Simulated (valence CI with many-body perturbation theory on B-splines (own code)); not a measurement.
**Fl XLIV: what each term of the Hamiltonian does**

Calculated by relativistic CI+MBPT: three valence electrons over a frozen Dirac-Fock core [Xe] 4f14, radial functions for each j: 9 s, 9 p, 10 d, 8 f, 5 g, 3 h, 1 i, with the one-electron correlation potential Σ1 (screened to all orders), the two-electron term Σ2, the three-electron term Σ3, Breit, model QED; selected single and double excitations, second order for the rest (own B-spline code, finite nucleus).

The last digits are not significant, and no measured levels were compared; by estimate large intervals hold to a few tenths of a per cent, small ones and those within an open d or f shell to about a per cent. The list stops below the first excitations out of the core. Only levels of the ground parity were solved; by the run's estimate the other parity begins above the list, which can be wrong where configurations are misplaced. The start configuration was taken from a lighter ion of the sequence.

Each rung adds one term. CI alone is the Dirac-Coulomb CI over the frozen core; QED comes last and gives the full result, which names the levels. Energies are above (5d3/2^3) J=3/2 on the same rung, in cm⁻¹.

Levels are named by their leading jj configuration (3d3/2^4 stands for four electrons in 3d with j = 3/2), which in mixed levels can hold well under half, so a name can repeat and another be missing. Letters in brackets count levels of one name in rising energy.

```
                    Level  CI alone     + Σ1     + Σ2     + Σ3  + Breit     Full
(5d3/2^2 5d5/2) J=5/2 [a]    343479   345903   346778   346833   342019   342763
    (5d3/2^2 5d5/2) J=3/2    357411   359827   360284   360508   355828   356569
    (5d3/2^2 5d5/2) J=9/2    375095   377539   376308   376347   370985   371729
    (5d3/2^2 5d5/2) J=1/2    372986   375407   375666   375847   371094   371838
    (5d3/2^2 5d5/2) J=7/2    375293   377743   377152   377022   371836   372584
(5d3/2^2 5d5/2) J=5/2 [b]    439472   441927   440606   440268   435515   436267
(5d3/2 5d5/2^2) J=7/2 [a]    710788   715626   717435   717480   707824   709313
    (5d3/2 5d5/2^2) J=9/2    727419   732280   733010   733084   723084   724577
(5d3/2 5d5/2^2) J=3/2 [a]    735248   740085   742426   742350   732978   734468
    (5d3/2 5d5/2^2) J=1/2    743640   748486   750513   750566   741112   742604
(5d3/2 5d5/2^2) J=5/2 [a]    745899   750727   751395   751119   741666   743152
   (5d3/2 5d5/2^2) J=11/2    755086   759961   758949   758903   748604   750096
(5d3/2 5d5/2^2) J=7/2 [b]    775138   779995   779584   779295   769484   770974
(5d3/2 5d5/2^2) J=5/2 [b]    775079   779951   780220   779858   770215   771711
(5d3/2 5d5/2^2) J=3/2 [b]    827505   832366   833991   833386   824081   825577
          (5d5/2^3) J=9/2   1093530  1100800  1103510  1103440  1088860  1091100
```

Q: How does the ionisation energy move along the ladder, and which term matters most?

A: CI alone 1660.6, + Σ1 1663.3, + Σ2 1664.8, + Σ3 1664.8, + Breit 1663.2, + QED 1663.4 eV. The largest step is Σ1, 2.8 eV.

Cost: the run behind this needed 64 s on one thread of Arm Neoverse V2. The host was shared, so the time is rough.
